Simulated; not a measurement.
Consider the formal hydrolysis of the Si–S bond: `CS[Si]O[SiH3]` + H₂O → `O[Si]O[SiH3]` + CH₃SH.

Calculated with an electronic-structure code (gas phase, PBE0-D4/def2-TZVP geometries, no zero-point term in ΔE). CBS: MP2 limit from def2 TZ/QZ plus the TZ coupled-cluster correction, frozen cores. This one scheme is used for every species. Functionals use def2-TZVPP. Each species was taken in one conformer, which may not be the lowest.

```tsv
level	ΔE (kJ/mol)
CAM-B3LYP	-64.5
CCSD(T)/def2-TZVPP	-50.4
HF/CBS(def2)	-73.5
MP2/CBS(def2)	-41.9
```

Question: What does CCSD(T)/CBS give? (An estimate is asked.)

Answer: Computed: -45.1 kJ/mol. The listed levels differ from it by -19.4, -5.3, -28.4, 3.2 kJ/mol.

Question: What do rigid-rotor, harmonic-oscillator terms from PBE0-D4/def2-TZVP frequencies (298.15 K, 1 bar) make of the CCSD(T)/CBS value? (Estimate.)

Answer: The calculation gave: ΔZPE = -2.2 kJ/mol, ΔH = -51.1 kJ/mol, ΔS = 6 J/(mol·K), ΔG = -52.8 kJ/mol. Modes under 50 cm⁻¹ make the entropy rough.

Largest T1 diagnostic among the species: 0.014.

The D4 term adds +11.0 kJ/mol with B3LYP and +6.3 kJ/mol with PBE0; it sums over pairs of atoms, weighted by their polarisabilities, and B3LYP, whose exchange is more repulsive, gets the larger term. At CCSD(T), def2-SVP lies −3.4 kJ/mol from the extrapolated value and def2-TZVPP −5.3 kJ/mol.

B3LYP here is the variant with VWN-RPA as its local correlation; programs differ in this.

CCSD(T)/CBS has its own doubt, a few kJ/mol and more with outer-core shells, so smaller differences from it don't rank the levels.

Wall times of runs on species here (3 to 11 atoms): PBE0-D4/def2-TZVPP single point (4 runs), 0.2 to 3.2 s each; CCSD(T)/def2-SVP single point (4 runs), 0.15 to 3.7 s each; PBE0-D4/def2-TZVP relaxation (4 runs), 0.8 to 56 s each; PBE0-D4/def2-TZVP vibrational analysis (4 runs), 0.8 s to 2.1 min each. They ran on 2 to 4 threads of various AMD EPYC and Intel Xeon processors (where recorded). Some hosts were shared, so the times are rough. The program was a development build.
